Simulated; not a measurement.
Removal energies from the berkelium ion Bk2+, [Rn] 5f9, by Delta-SCF beside the eigenvalue of the level emptied. Method: scalar-relativistic Kohn-Sham, LDA (Slater exchange, Perdew-Wang correlation), spin-polarised, spherical densities, finite nucleus; Fermi nuclear charge, rms radius of each element as measured or else 0.836 A^(1/3) + 0.57 fm; computed with a radial shooting solver on a logarithmic mesh with Libxc functionals. Open shells are filled with parallel spins first.

| removed from | final configuration | Delta-SCF (eV) | -eigenvalue (eV) |
|---|---|---|---|
| 5f | [Rn] 5f8 | 23.121 | 16.350 |
| 6p | [Hg] 5f9 6p5 | 42.763 | 37.065 |
| 6s | [Xe] 4f14 5d10 5f9 6s1 6p6 | 73.768 | 67.326 |
| 5d | [Xe] 4f14 5d9 5f9 6s2 6p6 | 141.90 | 133.88 |

Time and hardware: 5 timed runs behind this took 0.32 to 0.37 s of wall time each (median 0.34 s), on one thread (processor not recorded).
